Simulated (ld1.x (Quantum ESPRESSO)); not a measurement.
Pseudopotential generation for Cu (Z = 29): PAW, PBEsol, scalar-relativistic.

Cu (Z = 29), PAW, made with ld1.x (Quantum ESPRESSO) 7.5 (PBEsol, scalar-relativistic). Core [Ar], reference 3d10 4s1 4p0. Waves: 4s (bound): rcut 1.60, rcutus 1.85 bohr; 4s channel at 2.85 Ry: rcut 1.60, rcutus 1.85 bohr; 4p (bound, empty): rcut 3.40, rcutus 4.25 bohr; 4p channel at 1.05 Ry: rcut 3.40, rcutus 4.25 bohr; 3d (bound): rcut 1.25, rcutus 1.60 bohr; 3d channel at 2.1 Ry: rcut 1.25, rcutus 1.60 bohr; 4f channel at 0.05 Ry: rcut 2.60, rcutus 3.25 bohr; 4f channel at 2.15 Ry: rcut 2.60, rcutus 3.25 bohr. Local part: all-electron potential smoothed inside 3.80 bohr (lloc = -1). Core correction: Bessel-smoothed model core, default radius (core density twice the valence density). Augmentation charge: PSQ, inside the norm-conserving radii.

All-electron outer shells of the reference configuration (PBEsol, scalar-relativistic, ld1.x):

```json
{"shell": "3s", "level (eV)": "-114.40", "outermost node (bohr)": "0.29", "outermost maximum (bohr)": "0.61"}
{"shell": "3p", "level (eV)": "-72.00", "outermost node (bohr)": "0.26", "outermost maximum (bohr)": "0.62"}
{"shell": "3d", "level (eV)": "-5.06", "outermost node (bohr)": "–", "outermost maximum (bohr)": "0.60"}
{"shell": "4s", "level (eV)": "-4.61", "outermost node (bohr)": "0.89", "outermost maximum (bohr)": "2.27"}
{"shell": "4p", "level (eV)": "-0.64", "outermost node (bohr)": "0.98", "outermost maximum (bohr)": "3.56"}
```

Q: Is the overlap operator S = 1 + Σ q|β⟩⟨β| positive definite (Bessel basis up to 400 Ry)?

A: No: its lowest eigenvalue is -22.190, in the p channel, so the generalised eigenproblem breaks down once the basis is large enough.

Its largest configuration-test error is -68 meV (3d9 4s1 4p1). 3 of 7 tests not solved or not reliable. Not counted: 3d9 4s0 4p0 (solver errors, printed error -1095 eV); 3d8 4s0 4p0 (solver errors, printed error -932 eV); 3d7 4s0 4p0 (solver errors, printed error -767 eV).

The ghost test of this file was not conclusive. Its overlap operator is not positive definite in a basis up to 400 Ry (lowest eigenvalue p -22.19), so the file is unfit for use: the generalised eigenproblem breaks down once the basis is large enough, and its test numbers describe a broken file.

Cost: the run behind this took 6.6 s (wall time) on one thread (processor not recorded).
